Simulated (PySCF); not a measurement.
## Static response to an electric field

Species: W(SMe2)(CO)5, C7H6O5SW (singlet state).
Structure used (PBE0-D3(BJ)/def2-SVP), in Å, numbered top down from 1:
```
atom  x, y, z in Å
W1     0.5346   -0.0267   -1.1127
S2     0.3636   -0.0064    1.4644
C3    -0.7610   -1.3371    1.9432
C4    -0.6456    1.4184    1.9298
H5    -1.7105   -1.2607    1.3951
H6    -0.9348   -1.2998    3.0280
H7    -0.2667   -2.2830    1.6860
H8    -1.5950    1.4201    1.3758
H9    -0.8293    1.4010    3.0136
H10   -0.0710    2.3173    1.6719
C11    0.6772   -0.0483   -3.1089
O12    0.7500   -0.0626   -4.2570
C13    2.5952   -0.0565   -0.9637
O14    3.7381   -0.0703   -0.9035
C15   -1.5154    0.0022   -1.2261
O16   -2.6627    0.0149   -1.2670
C17    0.5736    2.0314   -1.1511
O18    0.5954    3.1774   -1.1814
C19    0.5170   -2.0855   -1.1132
O20    0.5098   -3.2319   -1.1238
```

Level: CAM-B3LYP/def2-SVPD (PySCF), static field, nuclei fixed, core orbitals frozen in the response. The polarisability tensor in these axes (au):

```
x   174.68   0.13 -10.72
y     0.13 180.34   0.33
z   -10.72   0.33 170.89
```

Task: What are the eigenvalues, a third of the trace, and Δα (Δα² = ½Σ(αi − αj)² over the three pairs)?

Result: Principal values 161.89, 180.34 and 183.67 au; mean 175.30 au = 25.98 Å³ = 28.90 × 10⁻⁴⁰ C²·m²/J; Δα = 20.32 au (12 % of the mean).

Task: What is the dipole moment, and where does it point?

Result: (-1.90, 0.12, 5.50) D, 5.82 D in size, pointing from the negative to the positive side. Measured along this direction, the outermost atoms are O12 at the negative end and H9 and H6 at the positive end.

Task: Form Σ f/ω² (atomic units) for the 10 lowest TDDFT singlets, given as eV and f, and set it beside the mean polarisability, which is this sum over all singlets: 3.16, 0.0112; 3.23, 0.0002; 3.28, 0.0098; 3.41, 0.0000; 3.57, 0.0000; 3.70, 0.0031; 3.85, 0.0115; 3.97, 0.0020; 4.07, 0.0050; 4.21, 0.0000.

Result: They add up to 2.58 au, 1.5 % of the 175.30 au; the largest single term is 0.83 au, from the state at 3.16 eV. Terms in order: 0.83, 0.01, 0.68, 0.00, 0.00, 0.16, 0.57, 0.09, 0.22, 0.00 au. Higher excitations give the rest. The strengths listed sum to 0.043.

Task: Refractivity n − 1 of an ideal gas of it at 273.15 K and 1 atm, from the electronic α?

Result: N = p/kT = 2.6868 × 10¹⁹ cm⁻³, so n − 1 = 2π × N × 25.98 × 10⁻²⁴ cm³ = 4385 × 10⁻⁶ at long wavelengths, for an ideal gas.

Task: In a dilute gas of rigid molecules at 273 K, how does the orientational term μ²/3kT compare with the electronic polarisability?

Result: In Gaussian units μ²/3kT = 299.87 Å³ against 25.98 Å³, a ratio of 11.54; the Debye molar polarisation (4π/3)N_A(α + μ²/3kT) is 822.0 cm³/mol, leaving out the vibrational part.

Task: Directions of the eigenvectors, and the extent of the frame along each?

Result: Largest value along (0.77, -0.03, -0.64), where the nuclei span 6.06 Å; middle along (0.04, 1.00, -0.01), 6.41 Å; least along (0.64, -0.02, 0.77), 4.53 Å. The strongest response doesn't lie along the longest of the three spans.

Geometry: PBE0-D3(BJ)/def2-SVP; no solvent, vibrations or thermal averaging. Atoms past krypton carry effective core potentials; spin–orbit coupling is left out.

The run behind these numbers computed excited states as well. On 2 threads of an AMD EPYC 9R45 (shared host), this took 1.7 min wall, 4.0 min CPU (with the writing of density and orbital grids) and 3.3 GiB of memory at its peak.
